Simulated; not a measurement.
**Nudged elastic band run: CH4AlBOS**

Input:

```yaml
crystal:
  periodic: [false, false, false]
  atoms:
    - { symbol: B, position_ang: [-0.975257, 0.680402, 1.672311] }
    - { symbol: C, position_ang: [-0.233278, 0.169821, 0.397498] }
    - { symbol: O, position_ang: [-0.561023, -0.850052, -0.330145] }
    - { symbol: S, position_ang: [1.178908, 1.09098, -0.040448] }
    - { symbol: Al, position_ang: [0.869468, -0.755912, -1.616148] }
    - { symbol: H, position_ang: [-1.809066, 1.53351, 1.566229] }
    - { symbol: H, position_ang: [-0.654708, 0.255458, 2.745315] }
    - { symbol: H, position_ang: [0.346395, -0.251492, -3.029533] }
    - { symbol: H, position_ang: [1.927061, -1.918914, -1.38228] }
basis:
  gaussian: { orbitals: "6-31G*" }
hamiltonian:
  xc: blyp
  dispersion: d4
neb:
  order_check: false
  images: 7
  f_tol: 0.05
  max_iterations: 40
  final_atoms:
    - { symbol: B, position_ang: [-0.97386795, 0.68067027, 1.6712288] }
    - { symbol: C, position_ang: [-0.24015153, 0.16349834, 0.39551715] }
    - { symbol: O, position_ang: [-0.56219197, -0.85803812, -0.33154062] }
    - { symbol: S, position_ang: [1.16778157, 1.09353747, -0.03923571] }
    - { symbol: Al, position_ang: [0.86981788, -0.75604681, -1.61533785] }
    - { symbol: H, position_ang: [-1.80162092, 1.5401704, 1.56672545] }
    - { symbol: H, position_ang: [-0.65043375, 0.25587647, 2.74362141] }
    - { symbol: H, position_ang: [1.93175748, -1.91431767, -1.37973648] }
    - { symbol: H, position_ang: [0.34740919, -0.25154935, -3.02844316] }
  initial_path:
    images:
      - { positions_ang: [[-0.975257, 0.680402, 1.672311], [-0.233278, 0.169821, 0.397498], [-0.561023, -0.850052, -0.330145], [1.178908, 1.09098, -0.040448], [0.869468, -0.755912, -1.616148], [-1.809066, 1.53351, 1.566229], [-0.654708, 0.255458, 2.745315], [0.346395, -0.251492, -3.029533], [1.927061, -1.918914, -1.38228]] }
      - { positions_ang: [[-0.96703891, 0.60268153, 1.62001698], [-0.05826323, 0.21257546, 0.5345821], [-0.10248528, -0.71833457, 0.13845461], [1.1346862, 1.14759022, -0.16423051], [0.7935149, -0.68338047, -1.6985034], [-1.81372201, 1.40782235, 1.39347726], [-0.81509999, 0.13905221, 2.66333332], [0.46297439, -0.26959913, -3.14541075], [1.45393391, -1.88460661, -1.35892061]] }
      - { positions_ang: [[-0.95882081, 0.52496106, 1.56772295], [0.11675154, 0.25532992, 0.6716662], [0.35605245, -0.58661715, 0.60705423], [1.09046441, 1.20420044, -0.28801302], [0.71756181, -0.61084893, -1.7808588], [-1.81837802, 1.28213471, 1.22072552], [-0.97549198, 0.02264642, 2.58135164], [0.57955378, -0.28770626, -3.2612885], [0.98080681, -1.85029922, -1.33556123]] }
      - { positions_ang: [[-0.95060272, 0.44724059, 1.51542893], [0.29176632, 0.29808438, 0.80875031], [0.81459017, -0.45489972, 1.07565384], [1.04624261, 1.26081066, -0.41179553], [0.64160871, -0.5383174, -1.8632142], [-1.82303402, 1.15644706, 1.04797378], [-1.13588396, -0.09375936, 2.49936997], [0.69613318, -0.30581339, -3.37716625], [0.50767972, -1.81599182, -1.31220184]] }
      - { positions_ang: [[-0.94238462, 0.36952011, 1.4631349], [0.46678109, 0.34083884, 0.94583441], [1.27312789, -0.32318229, 1.54425346], [1.00202081, 1.31742089, -0.53557804], [0.56565561, -0.46578586, -1.9455696], [-1.82769003, 1.03075941, 0.87522204], [-1.29627595, -0.21016515, 2.41738829], [0.81271257, -0.32392052, -3.493044], [0.03455263, -1.78168443, -1.28884245]] }
      - { positions_ang: [[-0.95025545, 0.44730765, 1.51515837], [0.29004793, 0.29650371, 0.80825509], [0.81429793, -0.45689625, 1.07530494], [1.043461, 1.26145003, -0.41149246], [0.64169618, -0.5383511, -1.86301166], [-1.82117276, 1.15811216, 1.04809789], [-1.1348154, -0.09365475, 2.49894657], [1.0924738, -0.72151981, -2.96471712], [0.11276677, -1.39915066, -1.72374263]] }
      - { positions_ang: [[-0.95812628, 0.52509519, 1.56718185], [0.11331478, 0.25216859, 0.67067578], [0.35546796, -0.5906102, 0.60635642], [1.08490119, 1.20547918, -0.28740687], [0.71773675, -0.61091634, -1.78045373], [-1.81465548, 1.28546491, 1.22097374], [-0.97335485, 0.02285566, 2.58050485], [1.37223503, -1.11911909, -2.43639024], [0.19098091, -1.01661689, -2.1586428]] }
      - { positions_ang: [[-0.96599711, 0.60288273, 1.61920532], [-0.06341838, 0.20783347, 0.53309647], [-0.103362, -0.72432416, 0.1374079], [1.12634138, 1.14950832, -0.16332129], [0.79377731, -0.68348157, -1.69789579], [-1.8081382, 1.41281765, 1.3938496], [-0.8118943, 0.13936606, 2.66206313], [1.65199625, -1.51671838, -1.90806336], [0.26919505, -0.63408312, -2.59354298]] }
      - { positions_ang: [[-0.97386795, 0.68067027, 1.6712288], [-0.24015153, 0.16349834, 0.39551715], [-0.56219197, -0.85803812, -0.33154062], [1.16778157, 1.09353747, -0.03923571], [0.86981788, -0.75604681, -1.61533785], [-1.80162092, 1.5401704, 1.56672545], [-0.65043375, 0.25587647, 2.74362141], [1.93175748, -1.91431767, -1.37973648], [0.34740919, -0.25154935, -3.02844316]] }
```

Run as:

```bash
$ dft run input.yaml --threads 1 --pin off --max-ram 2048MiB --backend cpu --events-out ev --progress --plain --runs-dir out
```

Output, in part (warnings, iteration lines):

```
NEB end point (image 0): max|allowed force component| = 7.926e-3 eV/Å (the criterion of neb.relax_end_points is 1.000e-2)
NEB end point (image 8): max|allowed force component| = 1.230e-2 eV/Å (the criterion of neb.relax_end_points is 1.000e-2)
NEB iter   1: max|band force component| = 9.757e1 eV/Å  barrier→ = 38.2069 eV  barrier← = 38.2069 eV  Δτ_max = 0.1987 Å  (284 SCF iters)
NEB iter   2: max|band force component| = 2.200e1 eV/Å  barrier→ = 8.6752 eV  barrier← = 8.6752 eV  Δτ_max = 0.1989 Å  (245 SCF iters)
NEB iter   3: max|band force component| = 1.278e1 eV/Å  barrier→ = 4.3905 eV  barrier← = 4.3905 eV  Δτ_max = 0.1963 Å  (253 SCF iters)
NEB iter   4: max|band force component| = 4.957e0 eV/Å  barrier→ = 1.6140 eV  barrier← = 1.6140 eV  Δτ_max = 0.1990 Å  (254 SCF iters)
NEB iter   5: max|band force component| = 2.644e0 eV/Å  barrier→ = 1.3158 eV  barrier← = 1.3158 eV  Δτ_max = 0.1993 Å  (230 SCF iters)
NEB iter   6: max|band force component| = 1.083e0 eV/Å  barrier→ = 1.3169 eV  barrier← = 1.3169 eV  Δτ_max = 0.1993 Å  (214 SCF iters)
NEB iter   7: max|band force component| = 8.454e-1 eV/Å  barrier→ = 1.3092 eV  barrier← = 1.3092 eV  Δτ_max = 0.1994 Å  (212 SCF iters)
NEB iter   8: max|band force component| = 6.170e-1 eV/Å  barrier→ = 1.2973 eV  barrier← = 1.2973 eV  Δτ_max = 0.2000 Å  (214 SCF iters)
NEB iter   9: max|band force component| = 7.239e-1 eV/Å  barrier→ = 1.2672 eV  barrier← = 1.2672 eV  Δτ_max = 0.1004 Å  (215 SCF iters)
NEB iter  10: max|band force component| = 8.615e-1 eV/Å  barrier→ = 1.2912 eV  barrier← = 1.2912 eV  Δτ_max = 0.1005 Å  (212 SCF iters)
NEB iter  11: max|band force component| = 1.455e0 eV/Å  barrier→ = 1.3112 eV  barrier← = 1.3112 eV  Δτ_max = 0.0505 Å  (221 SCF iters)
NEB iter  12: max|band force component| = 8.792e-1 eV/Å  barrier→ = 1.3294 eV  barrier← = 1.3294 eV  Δτ_max = 0.1000 Å  (217 SCF iters)
NEB iter  13: max|band force component| = 7.422e-1 eV/Å  barrier→ = 1.3611 eV  barrier← = 1.3611 eV  Δτ_max = 0.1992 Å  (217 SCF iters)
NEB iter  14: max|band force component| = 1.372e0 eV/Å  barrier→ = 1.7048 eV  barrier← = 1.7048 eV  Δτ_max = 0.1988 Å  (229 SCF iters)
NEB iter  15: max|band force component| = 1.399e0 eV/Å  barrier→ = 2.0108 eV  barrier← = 2.0108 eV  Δτ_max = 0.2000 Å  (227 SCF iters)
NEB iter  16: max|band force component| = 1.614e0 eV/Å  barrier→ = 2.3214 eV  barrier← = 2.3214 eV  Δτ_max = 0.2000 Å  (230 SCF iters)
NEB iter  17: max|band force component| = 1.592e0 eV/Å  barrier→ = 2.2973 eV  barrier← = 2.2973 eV  Δτ_max = 0.2000 Å  (228 SCF iters)
NEB iter  18: max|band force component| = 1.796e0 eV/Å  barrier→ = 2.1108 eV  barrier← = 2.1109 eV  Δτ_max = 0.1015 Å  (223 SCF iters)
NEB iter  19: max|band force component| = 1.453e0 eV/Å  barrier→ = 1.8055 eV  barrier← = 1.8055 eV  Δτ_max = 0.1010 Å  (220 SCF iters)
NEB iter  20: max|band force component| = 1.372e0 eV/Å  barrier→ = 1.3441 eV  barrier← = 1.3441 eV  Δτ_max = 0.1007 Å  (223 SCF iters)
NEB iter  21: max|band force component| = 9.308e-1 eV/Å  barrier→ = 1.0234 eV  barrier← = 1.0234 eV  Δτ_max = 0.2000 Å  (223 SCF iters)
NEB iter  22: max|band force component| = 9.622e-1 eV/Å  barrier→ = 0.8771 eV  barrier← = 0.8771 eV  Δτ_max = 0.2000 Å  (222 SCF iters)
NEB iter  23: max|band force component| = 1.198e0 eV/Å  barrier→ = 0.8817 eV  barrier← = 0.8818 eV  Δτ_max = 0.1012 Å  (216 SCF iters)
NEB iter  24: max|band force component| = 8.502e-1 eV/Å  barrier→ = 0.8829 eV  barrier← = 0.8829 eV  Δτ_max = 0.0996 Å  (212 SCF iters)
NEB iter  25: max|band force component| = 7.713e-1 eV/Å  barrier→ = 0.8819 eV  barrier← = 0.8819 eV  Δτ_max = 0.0999 Å  (214 SCF iters)
NEB iter  26: max|band force component| = 4.438e-1 eV/Å  barrier→ = 0.8807 eV  barrier← = 0.8807 eV  CI = image 2  Δτ_max = 0.2000 Å  (212 SCF iters)
NEB iter  27: max|band force component| = 9.511e-1 eV/Å  barrier→ = 0.8999 eV  barrier← = 0.8999 eV  CI = image 2  Δτ_max = 0.0998 Å  (224 SCF iters)
NEB iter  28: max|band force component| = 7.480e-1 eV/Å  barrier→ = 0.9083 eV  barrier← = 0.9083 eV  CI = image 2  Δτ_max = 0.0999 Å  (212 SCF iters)
NEB iter  29: max|band force component| = 5.255e-1 eV/Å  barrier→ = 0.9135 eV  barrier← = 0.9135 eV  CI = image 2  Δτ_max = 0.0999 Å  (214 SCF iters)
NEB iter  30: max|band force component| = 6.374e-1 eV/Å  barrier→ = 0.9139 eV  barrier← = 0.9139 eV  CI = image 2  Δτ_max = 0.0999 Å  (212 SCF iters)
NEB iter  31: max|band force component| = 6.529e-1 eV/Å  barrier→ = 0.9136 eV  barrier← = 0.9136 eV  CI = image 2  Δτ_max = 0.0998 Å  (208 SCF iters)
NEB iter  32: max|band force component| = 4.500e-1 eV/Å  barrier→ = 0.9052 eV  barrier← = 0.9052 eV  CI = image 2  Δτ_max = 0.1004 Å  (214 SCF iters)
NEB iter  33: max|band force component| = 3.316e-1 eV/Å  barrier→ = 0.9079 eV  barrier← = 0.9079 eV  CI = image 2  Δτ_max = 0.2000 Å  (210 SCF iters)
NEB iter  34: max|band force component| = 3.578e-1 eV/Å  barrier→ = 0.9213 eV  barrier← = 0.9213 eV  CI = image 2  Δτ_max = 0.1992 Å  (213 SCF iters)
NEB iter  35: max|band force component| = 4.732e-1 eV/Å  barrier→ = 0.9127 eV  barrier← = 0.9128 eV  CI = image 2  Δτ_max = 0.0997 Å  (212 SCF iters)
NEB iter  36: max|band force component| = 2.509e-1 eV/Å  barrier→ = 0.9053 eV  barrier← = 0.9053 eV  CI = image 2  Δτ_max = 0.0995 Å  (213 SCF iters)
NEB iter  37: max|band force component| = 2.286e-1 eV/Å  barrier→ = 0.9036 eV  barrier← = 0.9036 eV  CI = image 2  Δτ_max = 0.0526 Å  (208 SCF iters)
NEB iter  38: max|band force component| = 2.908e-1 eV/Å  barrier→ = 0.8989 eV  barrier← = 0.8989 eV  CI = image 2  Δτ_max = 0.0263 Å  (216 SCF iters)
NEB iter  39: max|band force component| = 2.101e-1 eV/Å  barrier→ = 0.8946 eV  barrier← = 0.8946 eV  CI = image 2  Δτ_max = 0.0526 Å  (209 SCF iters)
NEB iter  40: max|band force component| = 2.372e-1 eV/Å  barrier→ = 0.8866 eV  barrier← = 0.8867 eV  CI = image 2  Δτ_max = 0.1055 Å  (216 SCF iters)
Error: NEB band did not converge after 40 iterations: max|band force component| = 2.37e-1 eV/Å (threshold 5.0e-2); raise `neb.max_iterations` in a new run, which can start from the last band evaluated (`neb.initial_path`, with `crystal.atoms` and `neb.final_atoms` set to its first and last images), …
```

It did not converge within its limit. The band didn't meet its force threshold, so its energies are provisional: the largest band force was still 0.24 eV/Å, and over the last iterations the top moved between 0.89 and 0.90 eV. Neighbouring images lie up to 2.1 Å apart, so the band is torn or far too coarse. Inner images lie below an end point, which means an intermediate or an end that isn't the lowest structure nearby.

Final band (atoms are numbered from 1 in the order of the input):

| image | path coordinate (Å) | energy (eV) | dihedral C2–S4–Al5–H8 (°) |
| --- | --- | --- | --- |
| 0 | 0.00 | 0.00 | 107 |
| 1 | 1.02 | 0.19 | 133 |
| 2 | 2.04 | 0.89 | 148 |
| 3 | 4.09 | 0.06 | 143 |
| 4 | 6.15 | -0.16 | -176 |
| 5 | 8.21 | -0.14 | 169 |
| 6 | 10.27 | -0.15 | -134 |
| 7 | 12.33 | 0.20 | -127 |
| 8 | 14.39 | 0.00 | -106 |

Time of the run: 16 min on 1 thread of Arm Neoverse V1 (shared host), peak memory 0.14 GiB.
